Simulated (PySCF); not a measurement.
SSn (SMILES [S]=[Sn]), singlet, at a GFN2-xTB geometry (such geometries of metal compounds can be far from the true shape) (all electrons, no relativity). The two-orbital active space holds the HOMO and only one of the two degenerate π* LUMOs, so it breaks the molecule's axial symmetry and leaves out much of the π correlation.

Here is a job for PySCF.
```python
from pyscf import gto, scf, mcscf
import numpy

mol = gto.M(
    atom='''
Sn   -0.00000000   -0.00000000   -0.54106796
S     0.00000000    0.00000000    1.69083738
''',
    basis='sto-3g',
    verbose=4,
)

mf = scf.RHF(mol)
mf.kernel()
mc = mcscf.CASCI(mf, 2, 2)
mc.fix_spin_(ss=0.0)
mc.kernel()
occ = numpy.linalg.eigvalsh(mc.fcisolver.make_rdm1(mc.ci, mc.ncas, mc.nelecas))[::-1]
ss = mc.fcisolver.spin_square(mc.ci, mc.ncas, mc.nelecas)[0]
print('natural occupations', occ.round(4), ' <S^2>', round(ss, 4))
```

**Question.** What does this run give for the total energy, SCF-reference dipole moment, SCF-reference Mulliken (on the basis functions themselves) charges in atom order, natural occupations of the active orbitals, number of basis functions, nuclear repulsion energy?

**Answer.** 
```json
{
  "total_energy": "-6356.4486 Eh",
  "SCF-reference dipole moment": "1.95 D",
  "SCF-reference Mulliken (on the basis functions themselves) charges in atom order": "Sn1 0.29, S2 -0.29",
  "natural_occupations_of_the_active_orbitals": "1.98, 0.02",
  "number_of_basis_functions": "36",
  "nuclear_repulsion_energy": "189.6773 Eh"
}
```
